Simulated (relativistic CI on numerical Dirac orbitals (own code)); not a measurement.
Inner-shell lines of Xe20+

These numbers are calculated, not measured: Dirac-Coulomb-Breit CI, separate exchange-only KLI orbitals for each configuration, a model potential for QED, valence Slater integrals scaled by 0.85 (own radial code, finite nucleus).

Configurations in the expansion (outside the closed core 2s2 2p6 3s2 3p6 3d10): 1s²4s²4p⁴, 1s4s²4p⁵, 1s4s²4p⁴5p, 1s²4s4p⁵, 1s4s4p⁶, 1s4s4p⁵5p. Levels of other configurations are missing.

The table holds the strongest lines. The upper levels have an inner-shell vacancy. Auger decay, open to those above the ionisation limit, is not computed, and radiative decays to configurations outside the model are missing too. Absolute energies can be off by a few tenths of a per cent, so close lines can change order. LS names give the leading component, which can be well under half, for lower levels too. Brackets number the levels in order of energy.

```tsv
λ (Å)	Upper	Lower	A (s⁻¹)	gA (s⁻¹)
0.359408	1s4s²4p⁵ ³P°2 [10]	1s²4s²4p⁴ ¹D2 [4]	6.97e+13	3.49e+14
0.359403	1s4s²4p⁵ ³P°1 [12]	1s²4s²4p⁴ ³P0 [5]	1.28e+14	3.83e+14
0.359395	1s4s²4p⁵ ¹P°1 [11]	1s²4s²4p⁴ ¹D2 [4]	1.93e+14	5.78e+14
0.359379	1s4s²4p⁵ ³P°2 [10]	1s²4s²4p⁴ ³P1 [3]	9.68e+13	4.84e+14
0.359258	1s4s²4p⁵ ¹P°1 [11]	1s²4s²4p⁴ ¹S0 [2]	1.28e+14	3.83e+14
0.359223	1s4s²4p⁵ ³P°2 [10]	1s²4s²4p⁴ ³P2 [1]	2.20e+14	1.10e+15
0.359223	1s4s²4p⁵ ³P°1 [12]	1s²4s²4p⁴ ¹D2 [4]	3.38e+14	1.01e+15
0.35921	1s4s²4p⁵ ¹P°1 [11]	1s²4s²4p⁴ ³P2 [1]	2.76e+14	8.28e+14
0.359194	1s4s²4p⁵ ³P°1 [12]	1s²4s²4p⁴ ³P1 [3]	6.13e+13	1.84e+14
0.359191	1s4s²4p⁵ ³P°0 [13]	1s²4s²4p⁴ ³P1 [3]	3.87e+14	3.87e+14
0.359169	1s4s4p⁶ ³S1 [14]	1s²4s4p⁵ ³P°2 [6]	3.21e+14	9.64e+14
0.356404	1s4s²4p⁴5p ³D°3 [17]	1s²4s²4p⁴ ³P2 [1]	4.11e+13	2.88e+14
0.356401	1s4s4p⁵5p ³D3 [59]	1s²4s4p⁵ ³P°2 [6]	4.42e+13	3.09e+14
0.356392	1s4s²4p⁴5p ³P°1 [18]	1s²4s²4p⁴ ³P2 [1]	4.61e+13	1.38e+14
0.356387	1s4s²4p⁴5p ³F°3 [36]	1s²4s²4p⁴ ¹D2 [4]	5.00e+13	3.50e+14
0.356385	1s4s²4p⁴5p ³D°2 [19]	1s²4s²4p⁴ ³P2 [1]	3.11e+13	1.56e+14
0.35638	1s4s²4p⁴5p ³P°2 [33]	1s²4s²4p⁴ ³P1 [3]	3.37e+13	1.68e+14
0.35638	1s4s4p⁵5p ³S1 [60]	1s²4s4p⁵ ³P°2 [6]	6.44e+13	1.93e+14
0.356349	1s4s²4p⁴5p ³P°1 [54]	1s²4s²4p⁴ ³P0 [5]	4.59e+13	1.38e+14
0.356339	1s4s²4p⁴5p ³D°3 [22]	1s²4s²4p⁴ ³P2 [1]	3.25e+13	2.28e+14
0.356334	1s4s4p⁵5p ³D2 [63]	1s²4s4p⁵ ³P°2 [6]	6.31e+13	3.15e+14
0.356325	1s4s4p⁵5p ³D3 [65]	1s²4s4p⁵ ³P°2 [6]	6.15e+13	4.31e+14
0.356323	1s4s²4p⁴5p ³P°2 [24]	1s²4s²4p⁴ ³P2 [1]	8.32e+13	4.16e+14
0.356323	1s4s²4p⁴5p ³S°1 [25]	1s²4s²4p⁴ ³P2 [1]	4.89e+13	1.47e+14
0.356318	1s4s²4p⁴5p ³D°3 [26]	1s²4s²4p⁴ ³P2 [1]	7.98e+13	5.59e+14
0.356317	1s4s²4p⁴5p ¹P°1 [31]	1s²4s²4p⁴ ¹S0 [2]	1.05e+14	3.15e+14
0.356313	1s4s²4p⁴5p ³P°2 [47]	1s²4s²4p⁴ ¹D2 [4]	4.95e+13	2.47e+14
0.35631	1s4s²4p⁴5p ³D°2 [41]	1s²4s²4p⁴ ³P1 [3]	9.11e+13	4.56e+14
0.356308	1s4s4p⁵5p ³D3 [69]	1s²4s4p⁵ ³P°2 [6]	4.52e+13	3.17e+14
0.356307	1s4s²4p⁴5p ¹F°3 [48]	1s²4s²4p⁴ ¹D2 [4]	9.50e+13	6.65e+14
0.356305	1s4s4p⁵5p ³P1 [70]	1s²4s4p⁵ ³P°2 [6]	4.67e+13	1.40e+14
0.356297	1s4s²4p⁴5p ³D°1 [45]	1s²4s²4p⁴ ³P1 [3]	6.32e+13	1.90e+14
0.356297	1s4s4p⁵5p ³P2 [71]	1s²4s4p⁵ ³P°2 [6]	4.39e+13	2.20e+14
0.356292	1s4s²4p⁴5p ¹D°2 [51]	1s²4s²4p⁴ ¹D2 [4]	6.81e+13	3.40e+14
0.35629	1s4s²4p⁴5p ¹P°1 [57]	1s²4s²4p⁴ ³P0 [5]	1.07e+14	3.20e+14
```

The run behind this took 0.24 s on one thread (processor not recorded).
